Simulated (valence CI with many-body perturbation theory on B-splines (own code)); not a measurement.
Fr⁶⁵⁺: E2, M1 decay

Calculated by relativistic CI+MBPT: four valence electrons over a frozen Dirac-Fock core [Ar], radial functions for each j: 9 s, 9 p, 10 d, 8 f, 5 g, 3 h, 1 i, with the one-electron correlation potential Σ1, the two-electron term Σ2, the three-electron term Σ3, Breit, model QED; selected CI, second order for the rest (own B-spline code, finite nucleus).

No measured spectrum was set against this ion. As an estimate, large intervals hold to a few tenths of a per cent, small ones and those within an open d or f shell to about a per cent. The list stops below the first excitations out of the core. Only levels of the ground parity were solved; by the run's estimate the other parity begins above the list, which can be wrong where configurations are misplaced.

Lines 1 to 5 of 5 in falling wavelength, among levels below 2422000 cm⁻¹, chosen from the decays that carry over 1 % of a level's rate. Wavelengths and rates use the calculated energies. Electric multipoles are in the length gauge, E1 and E2 with the static RPA response of the core. Weak lines are less certain than strong ones. Lines between different terms over intervals too small for the method are left out, as are lines whose strength nearly cancels. Branching is blank where the lifetime is uncertain.

Levels are named by their leading jj configuration (3d3/2^4 stands for four electrons in 3d with j = 3/2), which in mixed levels can hold well under half, so a name can repeat and another be missing.

```json
{"λ vac (nm)": "336.9", "Upper": "(3d3/2^3 3d5/2) J=3", "Lower": "(3d3/2^3 3d5/2) J=2", "Type": "M1", "A (s⁻¹)": "2.39e+02", "Branch %": ""}
{"λ vac (nm)": "129.7", "Upper": "(3d3/2^3 3d5/2) J=3", "Lower": "(3d3/2^3 3d5/2) J=4", "Type": "M1", "A (s⁻¹)": "3.13e+03", "Branch %": ""}
{"λ vac (nm)": "63.64", "Upper": "(3d3/2^3 3d5/2) J=2", "Lower": "(3d3/2^3 3d5/2) J=1", "Type": "M1", "A (s⁻¹)": "4.08e+04", "Branch %": "75.2"}
{"λ vac (nm)": "8.511", "Upper": "(3d3/2^3 3d5/2) J=1", "Lower": "(3d3/2^4) J=0", "Type": "M1", "A (s⁻¹)": "3.72e+07", "Branch %": "100.0"}
{"λ vac (nm)": "7.507", "Upper": "(3d3/2^3 3d5/2) J=2", "Lower": "(3d3/2^4) J=0", "Type": "E2", "A (s⁻¹)": "1.35e+04", "Branch %": "24.8"}
```

Run time: the run behind this took 67 s of wall time on one thread of Arm Neoverse V2. The host was shared with other jobs, which can slow a run.
